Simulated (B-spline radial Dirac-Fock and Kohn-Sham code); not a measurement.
Th³⁺: N6-O45O45 lines in intermediate coupling

System: the Th³⁺ ion in the configuration 1s2 2s2 2p6 3s2 3p6 3d10 4s2 4p6 4d10 4f14 5s2 5p6 5d10 5f1 6s2 6p6, inside a Watson sphere of charge -3 and radius 1.6 Å (a model of the Madelung potential; inside it an electron's potential energy is raised by 27.0 eV).

Method: Dirac-Fock energy differences between relaxed states, corrected for Breit and QED terms. Computed with an atomic code on a B-spline grid. The two-hole levels come from diagonalising the Coulomb interaction among the jj configurations; intensities are independent-particle Coulomb rates. Kinetic energies are from the vacuum level. The model has no electron correlation. Open outer shells are spectators and are not coupled to the holes.

```csv
kinetic energy (eV),J,leading jj holes (weight),leading LS term (weight),intensity (%)
130.7,0,O4O4 (0.95),¹S0 (0.63),17.6
135.9,2,O4O4 (0.97),³F2 (0.51),22.9
140.7,4,O4O5 (0.98),¹G4 (0.91),32.0
141.2,1,O4O5 (1.00),³P1 (1.00),6.6
142.1,2,O4O5 (0.97),³P2 (0.51),8.5
143.9,3,O4O5 (1.00),³F3 (1.00),7.3
145.0,0,O5O5 (0.95),³P0 (0.63),0.4
148.6,2,O5O5 (0.99),¹D2 (0.49),3.0
150.4,4,O5O5 (0.98),³F4 (0.91),1.6
```

The strongest line, by its leading LS label ¹G4, lies at 140.7 eV. The mean weight of the leading component is 0.97 in jj and 0.73 in LS coupling, so jj labels describe these levels better.
